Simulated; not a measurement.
Input (MP2/def2-TZVP):

Input:
```yaml
crystal:
  periodic: [false, false, false]
  atoms:
    - {symbol: Ta, position_ang: [0.00000000, 0.00000000, 0.00000000]}
    - {symbol: F, position_ang: [0.00000000, 0.00000000, 1.89161714]}
    - {symbol: F, position_ang: [-0.00000000, -0.00000000, -1.89161714]}
basis:
  gaussian:
    orbitals: def2-TZVP
magnetization: {spin_polarized: true, initial_magnetization: 3}
correlation: {method: mp2, electrons: outside_noble_gas}
relax: {f_tol: 0.003, max_steps: 100}
```

Output:

```
Functional definition: HF
these checks for a lower state are left out or cut short: cluster_reference
integrals: 0.06 GiB planned
847 factors; integrals over basis functions are off by at most 3.1e-4 eV
mean field: 0.27 GiB planned
mean field evaluation 1: about -6948.1155 eV, gradient 2.9e1 eV
mean field evaluation 2: about -6948.1180 eV, gradient 2.9e1 eV
mean field evaluation 4: about -6951.5936 eV, gradient 3.1e0 eV
mean field evaluation 8: about -6951.7441 eV, gradient 1.9e-1 eV
mean field evaluation 16: about -6950.8698 eV, gradient 4.3e0 eV
mean field -6951.74476444 eV, -255.4719080315 hartree, gradient 1.1e-6 eV, S^2 3.759464; 2 other end points of the search recorded, 0 dependent functions left out
6 core orbitals not correlated
reference -6951.74476444 eV, -255.4719080315 hartree; 11, 8 occupied and 85, 88 virtual orbitals, 847 factors
densities: 0.29 GiB planned
second order -16.00665714 eV of doubles, -0.00000000 eV of singles
the calculation of the forces begins
relax step   1: F+E_penalty+E_count = -6967.75142159 eV  Δ(F+E_penalty+E_count) = +0.000e0 eV  max|allowed force component| = 1.988e-1 eV/Å  Δτ_max = 0.0000 Å  (60 SCF iters, accepted)
these checks for a lower state are left out or cut short: starts, cluster_reference, orbital_swaps, neighbouring_geometries, increment
integrals: 0.06 GiB planned
847 factors; integrals over basis functions are off by at most 3.0e-4 eV
mean field: 0.27 GiB planned
mean field -6951.74430715 eV, -255.4718912264 hartree, gradient 2.9e-6 eV, S^2 3.759447; 0 other end points of the search recorded, 0 dependent functions left out
6 core orbitals not correlated
reference -6951.74430715 eV, -255.4718912264 hartree; 11, 8 occupied and 85, 88 virtual orbitals, 847 factors
densities: 0.29 GiB planned
second order -16.00837260 eV of doubles, -0.00000000 eV of singles
the calculation of the forces begins
relax step   2: F+E_penalty+E_count = -6967.75267975 eV  Δ(F+E_penalty+E_count) = -1.258e-3 eV  max|allowed force component| = 3.674e-4 eV/Å  Δτ_max = 0.0064 Å  (37 SCF iters, accepted)
these checks for a lower state are left out or cut short: cluster_reference
integrals: 0.06 GiB planned
847 factors; integrals over basis functions are off by at most 3.0e-4 eV
mean field: 0.27 GiB planned
mean field evaluation 32: about -6951.7405 eV, gradient 2.9e-2 eV
mean field -6951.74430715 eV, -255.4718912264 hartree, gradient 2.9e-6 eV, S^2 3.759447; 3 other end points of the search recorded, 0 dependent functions left out
6 core orbitals not correlated
reference -6951.74430715 eV, -255.4718912264 hartree; 11, 8 occupied and 85, 88 virtual orbitals, 847 factors
densities: 0.29 GiB planned
second order -16.00837260 eV of doubles, -0.00000000 eV of singles
the calculation of the forces begins
Total energy: -6967.75267975 eV, -256.0601880685 hartree
Atom 0 at     0.000000    -0.000000     0.000000 Å, force    -0.000000    -0.000000     0.000000 eV/Å
Atom 1 at    -0.000000     0.000000     1.897993 Å, force    -0.000000     0.000000    -0.000367 eV/Å
Atom 2 at    -0.000000     0.000000    -1.897993 Å, force     0.000000    -0.000000     0.000367 eV/Å
Dipole moment:    -0.000000     0.000000     0.000000 e Å
Checks for a lower state left out: cluster_reference
```

The spin state was set by rule; other spins were not relaxed.
